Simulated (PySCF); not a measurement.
A series of related molecules.

All values: CAM-B3LYP/def2-SVPD (PySCF) at GFN2-xTB geometries, gas phase, one conformer each. Core orbitals are frozen in the response; Δα² is half the sum of the squared differences of the principal polarisabilities.

(1) Rank by HOMO–LUMO gap, lowest first.
A. `CCc1nncn1C`
B. `C#Cc1nncn1C`
C. `C=CC1=NN=CN1C`

(2) Rank by polarisability anisotropy Δα, highest first.
A. `[CH2:1]=[CH:2][c:3]1[n:4][n:5][cH:6][n:7]1[CH3:8]` with C1–C2–C3–N4 0°
B. `Cn1cnnc1[SiH3]`
C. `n1(cnnc1C)C`

(3) Rank by HOMO energy, lowest first.
A. `n1ncn(C)c1C=C`
B. `CN1C=NN=C1[SiH3]`
C. `Cc1nncn1C`

## Answers

(1) C (7.96 eV), B (8.62 eV), A (9.28 eV).

(2) A (7.78 Å³), B (5.01 Å³), C (4.21 Å³).

(3) B (-8.59 eV), C (-8.45 eV), A (-8.02 eV).

All values together:

```
        SMILES                   change   formula  μ (D)  HOMO (eV)  LUMO (eV)  α (Å³)  Δα (Å³)  electrons  α per electron (Å³)
     Cc1nncn1C                   parent    C4H7N3   6.27      -8.45       0.83    9.63     4.21         52                0.185
   C#Cc1nncn1C  CH3 replaced by ethynyl    C5H5N3   6.12      -8.52       0.11   11.40     7.95         56                0.204
    CCc1nncn1C     CH3 replaced by C2H5    C5H9N3   6.19      -8.44       0.84   11.37     4.25         60                0.189
Cn1cnnc1[SiH3]     CH3 replaced by SiH3  C3H7N3Si   5.79      -8.59       0.80   11.79     5.01         60                0.196
   C=Cc1nncn1C    CH3 replaced by vinyl    C5H7N3   5.92      -8.02      -0.06   11.90     7.78         58                0.205
```

Conformers: `[CH3:1][CH2:2][c:3]1[n:4][n:5][cH:6][n:7]1[CH3:8]` with C1–C2–C3–N4 96°; `[CH2:1]=[CH:2][c:3]1[n:4][n:5][cH:6][n:7]1[CH3:8]` with C1–C2–C3–N4 0°.

Q: Give the shifts from the parent, `Cc1nncn1C`.

A: 
```json
{"SMILES": "C#Cc1nncn1C", "change in μ (D)": "-0.15", "change in HOMO (eV)": "-0.07", "change in LUMO (eV)": "-0.72", "change in mean α (Å³)": "+1.77"}
{"SMILES": "CCc1nncn1C", "change in μ (D)": "-0.08", "change in HOMO (eV)": "+0.01", "change in LUMO (eV)": "+0.01", "change in mean α (Å³)": "+1.74"}
{"SMILES": "Cn1cnnc1[SiH3]", "change in μ (D)": "-0.48", "change in HOMO (eV)": "-0.14", "change in LUMO (eV)": "-0.03", "change in mean α (Å³)": "+2.16"}
{"SMILES": "C=Cc1nncn1C", "change in μ (D)": "-0.35", "change in HOMO (eV)": "+0.43", "change in LUMO (eV)": "-0.89", "change in mean α (Å³)": "+2.27"}
```

Cost: 5 timed runs behind this (TDDFT CAM-B3LYP/def2-SVPD; inputs of 13 to 17 atoms) took 38 s to 2 min of wall time each (median 93 s), on one thread of Arm Neoverse N1 (where recorded). Some hosts were shared, so the times are rough.
